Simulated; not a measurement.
```yaml
crystal:
  periodic: [false, false, false]
  atoms:
    - {symbol: Hf, position_ang: [-0.940892, 1.139770, -1.433000]}
    - {symbol: C, position_ang: [0.305727, 0.283368, 0.571810]}
    - {symbol: C, position_ang: [1.152433, -0.927240, 0.413364]}
    - {symbol: O, position_ang: [2.360281, -0.911146, 0.275755]}
    - {symbol: O, position_ang: [0.395807, -2.052479, 0.432314]}
    - {symbol: C, position_ang: [1.120623, -3.276721, 0.254784]}
    - {symbol: C, position_ang: [0.776798, 1.620364, 0.364613]}
    - {symbol: C, position_ang: [-0.307418, 2.505230, 0.601974]}
    - {symbol: C, position_ang: [-1.451772, 1.722234, 0.961732]}
    - {symbol: C, position_ang: [-1.074476, 0.350502, 0.947902]}
    - {symbol: H, position_ang: [1.838467, -3.432329, 1.085763]}
    - {symbol: H, position_ang: [1.686461, -3.259760, -0.698546]}
    - {symbol: H, position_ang: [0.363433, -4.080709, 0.243002]}
    - {symbol: H, position_ang: [1.797988, 1.879410, 0.058512]}
    - {symbol: H, position_ang: [-0.280779, 3.597809, 0.510846]}
    - {symbol: H, position_ang: [-2.451300, 2.113288, 1.193871]}
    - {symbol: H, position_ang: [-1.713693, -0.511036, 1.169858]}
    - {symbol: Cl, position_ang: [0.771402, 0.252565, -2.796044]}
    - {symbol: Cl, position_ang: [-1.519566, 3.228151, -2.380396]}
    - {symbol: Cl, position_ang: [-2.829513, -0.241244, -1.778104]}
basis:
  gaussian: {orbitals: def2-mTZVPP, fitting: {mean_field: def2-universal-jkfit}}
hamiltonian: {xc: {name: HF}}
correlation: {method: rpa}
scf: {omitted_lower_state_checks: [starts]}
```

```sh
$ dft run in.yaml --threads 2 --pin off --events-out ev --progress --plain --max-ram 32768MiB --backend cuda --devices 0, --max-vram 18GiB
```

It prints (some lines left out):

```
Functional definition: HF
1416 factors; integrals over basis functions are off by at most 8.7e-1 eV
mean field evaluation 1: about -50204.4351 eV, gradient 5.8e1 eV
mean field evaluation 2: about -50209.8235 eV, gradient 3.9e1 eV
mean field evaluation 4: about -50212.8078 eV, gradient 3.0e0 eV
mean field evaluation 8: about -50212.8323 eV, gradient 2.9e-4 eV
mean field -50212.83233841 eV, -1845.2875529564 hartree, gradient 2.6e-6 eV, S^2 0.000000; 0 other end points of the search recorded, 0 dependent functions left out
24 core orbitals not correlated: weight in the atoms' cores, before any rotation towards them, 1.000 or more for the frozen orbitals, at most 0.000 for the correlated occupied ones
reference -50212.83233841 eV, -1845.2875529564 hartree; 40, 40 occupied and 269, 269 virtual orbitals, 1416 factors
Total energy: -50275.64034322 eV, -1847.5957045602 hartree
Checks for a lower state left out: starts
```

Run time 7.5 s (2 threads of AMD EPYC 7R13 on a shared host and a share (18 GiB) of an NVIDIA H100 80GB HBM3), peak host memory 1.4 GiB.

In the def2 sets Hf takes a core potential; there is no spin–orbit coupling. Correlated methods freeze 24 core orbitals; core or outer-core shells of Hf are correlated, in sets that lack core-valence functions.
